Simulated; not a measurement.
**What each rung costs, and what it gives**

Saddle point of CH6BF2N, singlet (BHF₂ ([F][BH][F]) + CH₅N ([CH3][NH2]) → CH₄BF₂N ([CH3][NH][B]([F])[F]) + H₂; bonds formed: H2–H5; dative contacts that become bonds: B1–N6; bonds broken: B1–H2, H5–N6), PBE0-D4/def2-TZVP structure:

```csv
atom,x (Å),y (Å),z (Å)
B1,0.0778,-1.0556,0.6631
H2,1.5303,-1.1068,0.6586
F3,-0.3083,-1.8773,-0.3329
F4,-0.2804,-1.3710,1.9252
H5,1.2070,-0.1519,0.4977
N6,-0.0004,0.4543,0.3520
C7,-0.4035,0.9338,-0.9578
H8,-0.3206,1.0168,1.1283
H9,-0.0845,1.9672,-1.1043
H10,-1.4856,0.8723,-1.1048
H11,0.0681,0.3181,-1.7251
```

Barriers are electronic and count from the start structure reached by relaxing down the imaginary mode.

Program: an electronic-structure code. Basis: as named in each row. Cores are frozen in the correlated methods. B3LYP uses VWN-RPA correlation. Extrapolation: Hartree–Fock as exp(−7.88 √X), correlation as X^−2.97.

Times are rough, for one single point on 4 threads of a shared host (Arm Neoverse V1).

The estimate by CCSD(T) at an estimated basis limit (MP2 extrapolated from triple and quadruple zeta, plus CCSD(T) − MP2 in triple zeta) is 191.6 kJ/mol.

```tsv
method	basis	time (s)	barrier (kJ/mol)	method less estimate
HF	STO-3G	under 1	312.5	120.9
PBE-D4	STO-3G	under 1	169.7	-21.9
SPW92	def2-SVP	under 1	127.8	-63.8
B3LYP-D4	6-31G	under 1	212.1	20.5
PBE-D4	def2-SVP	under 1	143.1	-48.5
PBE0-D4	def2-SVP	under 1	162.0	-29.5
SPW92	def2-TZVPP	1	142.8	-48.8
PBE-D4	def2-TZVPP	2	156.7	-34.9
BLYP-D4	def2-TZVPP	2	168.5	-23.1
B3LYP-D4	def2-TZVPP	2	179.9	-11.7
BHLYP-D4	def2-TZVPP	2	198.8	7.2
PBE0-D4	def2-TZVPP	2	172.1	-19.5
CAM-B3LYP-D4	def2-TZVPP	2	185.5	-6.1
r2SCAN-D4	def2-TZVPP	4	168.0	-23.6
wB97M-V	def2-SVP	4	169.3	-22.3
r2SCAN0-D4	def2-TZVPP	4	179.0	-12.6
B2PLYP	def2-TZVPP	5	186.4	-5.2
PBE-QIDH	def2-TZVPP	5	185.8	-5.8
RPA on PBE	def2-TZVPP	5	192.4	0.8
CCSD(T)	def2-SVP	6	190.8	-0.8
wB97X-V	def2-TZVPP	6	186.9	-4.7
wB97M-V	def2-TZVPP	7	183.6	-8.0
B97M-V	def2-TZVPP	8	173.1	-18.5
MP2	def2-QZVPP	30	187.5	-4.1
CCSD(T)	def2-TZVPP	170	193.0	1.4
```

All methods are single points on the PBE0-D4 structures.

No T1 diagnostic of these runs exceeds 0.012.

The step is the kind of exchange with an N–H group that builds nitride films in atomic layer and chemical vapour deposition.

Labels in which every atom is bracketed show which atoms are joined, not bond orders.
